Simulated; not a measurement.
A set of 12 reactions (group exchange), with CCSD(T)/CBS values in kJ/mol:

| reaction | ΔE |
| --- | --- |
| `BC([SiH3])B[SiH3]` + CH₄ → `BC(C)B[SiH3]` + SiH₄ | 87.2 |
| `[F][AlH][CH2]CCl` + CH₄ → `CC[CH2][AlH][F]` + HCl | -4.7 |
| `N=CB[SiH3]` + `CCF` → `N=CBCCF` + SiH₄ | -29.2 |
| `[SiH3]CC=S` + `CSS[SiH3]` → `[SiH3]SS[SiH3]` + `CCC=S` | -55.3 |
| `O[SiH2]C(O)O` + CH₄ → `C[SiH2]C(O)O` + H₂O | 97.0 |
| `BS` + `OCOC[SiH3]` → `BOC[SiH3]` + `OCS` | -36.7 |
| `[CH3][AlH][B](C)F` + SiH₄ → `[CH3][AlH][SiH3]` + `CBF` | -48.9 |
| `C#CC(=C)C` + `CCC` → `C#CCCC` + `C=CC` | 14.5 |
| `N[CH2][GeH2][OH]` + CH₄ → `[CH3][GeH2][CH2]N` + H₂O | 42.2 |
| `F[Si](F)(F)F` + `F[SiH2]F` → `F[SiH](F)[Si](F)(F)F` + H–F | 178.3 |
| `[F][GeH2][AlH2]` + `C=O` → `O=[CH][GeH2][AlH2]` + H–F | 60.1 |
| `[CH3][GeH2][CH]=O` + `C=CF` → `C=[C](F)[GeH2][CH3]` + `C=O` | -6.8 |

Program: an electronic-structure code. Geometries: PBE0-D4/def2-TZVP. ΔE: electronic, gas phase. CBS: MP2 limit from def2 TZ/QZ plus the TZ coupled-cluster correction, frozen cores. This one scheme is used for every species. DFT in def2-TZVPP. B3LYP here is the variant with VWN-RPA as its local correlation; programs differ in this. For Ge outer-core shells are correlated without core-valence functions, which leaves a few kJ/mol of doubt a bond. Scalar relativity is left out up to krypton. One conformer a species, not always the lowest.

Task: Give the mean, mean absolute and largest difference (level minus CCSD(T)/CBS, kJ/mol) for: PBE-D4, r2SCAN-D4, PBE0-D4, B3LYP-D4, r2SCAN, PBE0, B3LYP, HF/def2-TZVPP, CCSD(T)/def2-TZVPP, MP2/def2-QZVPP, SCS-MP2/def2-QZVPP, HF/CBS(def2), MP2/CBS(def2), CCSD/CBS(def2). (An estimate is asked.)

Result: the program gave:
| level | mean | mean absolute | largest |
| --- | --- | --- | --- |
| PBE-D4 | 0.2 | 8.1 | -32.2 |
| r2SCAN-D4 | 4.4 | 5.1 | 8.3 |
| PBE0-D4 | 0.0 | 5.0 | -19.7 |
| B3LYP-D4 | 2.8 | 5.3 | -10.0 |
| r2SCAN | 4.7 | 5.3 | 8.9 |
| PBE0 | 0.8 | 4.8 | -14.2 |
| B3LYP | 4.2 | 6.9 | 14.5 |
| HF/def2-TZVPP | 6.1 | 13.1 | 37.7 |
| CCSD(T)/def2-TZVPP | 0.9 | 2.2 | 4.7 |
| MP2/def2-QZVPP | 1.0 | 2.7 | 7.7 |
| SCS-MP2/def2-QZVPP | 2.3 | 4.4 | 11.3 |
| HF/CBS(def2) | 6.5 | 13.9 | 40.4 |
| MP2/CBS(def2) | 0.6 | 2.6 | 6.7 |
| CCSD/CBS(def2) | 0.1 | 2.1 | 4.8 |

The largest T1 diagnostic in the set is 0.016, for `[SiH3]CC=S` (customary mark 0.02).

CCSD(T)/CBS is a level of theory with its own doubt, and the functionals carry their triple-zeta basis error, so these figures describe this set and don't rank the functionals.

Wall-clock times of runs on species here (2 to 15 atoms): PBE-D4/def2-TZVPP single point (40 runs), 0.2 to 6 s each; B3LYP-D4/def2-TZVPP single point (40 runs), 0.25 to 8.5 s each; r2SCAN-D4/def2-TZVPP single point (40 runs), 0.45 to 9.5 s each; PBE0-D4/def2-TZVP relaxation (40 runs), 0.65 s to 3.7 min each; MP2/def2-QZVPP single point (31 runs), 5.5 to 48 s each; CCSD(T)/def2-TZVPP single point (40 runs), 0.25 s to 15 min each. They ran on 2 to 4 threads of various AMD EPYC, Arm Neoverse and Intel Xeon processors (where recorded). Some hosts were shared, so the times are rough. The program was a development build.
